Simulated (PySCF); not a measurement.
Fe(CN)2 holds Fe(II), d6, at total charge 0. The structure is a model geometry with rigid ligands and bond lengths from ionic radii, not a minimum; coordination linear, point group D∞h, metal–donor distances 1.77 Å.

Method (PySCF 2.14, density fitting): CASSCF(6,5) with orbitals averaged over all microstates of the shell, strongly contracted NEVPT2 on the averaged canonical orbitals; basis x2c-TZVPall on the metal, x2c-SVPall elsewhere; spin-free X2C; gas phase; spin-orbit coupling by state interaction with the mean-field operator over all roots.

CASSCF energies above the lowest CASSCF root:

```
state  CASSCF / cm⁻¹
  5Δg              0
  5Πg            795
 5Σg+           3799
 3Σg-          17407
  3Φg          18376
  3Πg          18600
  3Δg          19985
  3Hg          21152
  3Γg          21998
 3Σg-          23009
  3Πg          23504
  3Πg          24496
  3Δg          25081
  3Φg          25221
  3Δg          25852
 3Σg-          26017
  3Φg          26966
 3Σg+          27853
  1Γg          27971
  3Πg          28535
 1Σg+          28602
  1Πg          29444
```

Q: How does dynamic correlation (SC-NEVPT2) move these states?

A: 
| state | NEVPT2 / cm⁻¹ | shift / cm⁻¹ |
| --- | --- | --- |
| 5Δg | 0 | 0 |
| 5Πg | 1209 | +414 |
| 5Σg+ | 3834 | +36 |
| 3Σg- | 14871 | -2536 |
| 3Φg | 15385 | -2991 |
| 3Πg | 16572 | -2027 |
| 3Δg | 18712 | -1272 |
| 3Hg | 20762 | -391 |
| 3Γg | 20657 | -1341 |
| 3Σg- | 20150 | -2859 |
| 3Πg | 20881 | -2623 |
| 3Πg | 22046 | -2450 |
| 3Δg | 22482 | -2599 |
| 3Φg | 23877 | -1344 |
| 3Δg | 24121 | -1730 |
| 3Σg- | 22494 | -3524 |
| 3Φg | 24666 | -2300 |
| 3Σg+ | 25223 | -2630 |
| 1Γg | 25301 | -2670 |
| 3Πg | 25698 | -2837 |
| 1Σg+ | 25242 | -3360 |
| 1Πg | 26299 | -3145 |

The geometry is a model, and the complex may not exist in this form. Gaps between spin states lean to high spin in this active space.

Timing: the PySCF run behind this (5 atoms in its input) took 8.5 s of wall time on one thread of Arm Neoverse V1, with a peak memory of 0.25 GiB. The host was shared with other jobs, which can slow a run.
